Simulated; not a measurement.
Gas-phase reaction R1 → P1, each structure at its B3LYP-D3(BJ)/def2-SVP stationary point, reached from a drawn start; harmonic modes at that level show minima.
R1, As4S4 (SMILES S1[As]2S[As]3S[As]2S[As]13) (charge 0, multiplicity 1):
```xyz
8

As     0.332     0.927    -1.719
As    -1.399    -0.927    -1.053
S      0.000     2.355     0.000
S      2.198     0.000    -0.846
As     1.399    -0.927     1.053
As    -0.332     0.927     1.719
S      0.000    -2.355     0.000
S     -2.198     0.000     0.846
```
P1, As4S4 (SMILES S1[As]2S[As]3S[As]1[As]3S2) (charge 0, multiplicity 1):
| atom | x (Å) | y (Å) | z (Å) |
|---|---|---|---|
| As | -0.4597 | -1.5005 | -1.4374 |
| S | -0.4612 | 0.6418 | -2.2453 |
| S | 1.6083 | -1.4870 | -0.4973 |
| S | -1.8825 | -1.1867 | 0.3055 |
| As | -1.3814 | 0.7698 | 1.3294 |
| S | 0.5977 | 0.4183 | 2.4421 |
| As | 0.0528 | 1.8588 | -0.4656 |
| As | 1.9259 | 0.4853 | 0.5687 |

P less R. No zero-point or thermal terms; no spin–orbit coupling.

Correlated levels freeze the cores. In cc and def2 sets filled d and f shells under p-block atoms count as core.

Run with Gaussian orbitals. No computed number here is a measurement.

Total energies in hartree:

```
structure  PBE/def2-TZVPP  r2SCAN/def2-TZVPP  CCSD(T)/def2-TZVPP
---------  --------------  -----------------  ------------------
R1          -10534.567635      -10536.427265       -10528.518604
P1          -10534.560214      -10536.419240       -10528.509475
```

Question: Work out the reaction energy at each level in kcal/mol (1 hartree = 627.50947 kcal/mol), and say how far PBE/def2-TZVPP lies from CCSD(T)/def2-TZVPP.

Answer: 
- PBE/def2-TZVPP: (-10534.560214) − (-10534.567635) = 0.007421 hartree = 4.66 kcal/mol
- r2SCAN/def2-TZVPP: (-10536.419240) − (-10536.427265) = 0.008025 hartree = 5.04 kcal/mol
- CCSD(T)/def2-TZVPP: (-10528.509475) − (-10528.518604) = 0.009129 hartree = 5.73 kcal/mol
PBE/def2-TZVPP less CCSD(T)/def2-TZVPP: -1.07 kcal/mol. CCSD(T)/def2-TZVPP is the level counted from, the highest shown, and no exact or measured value.
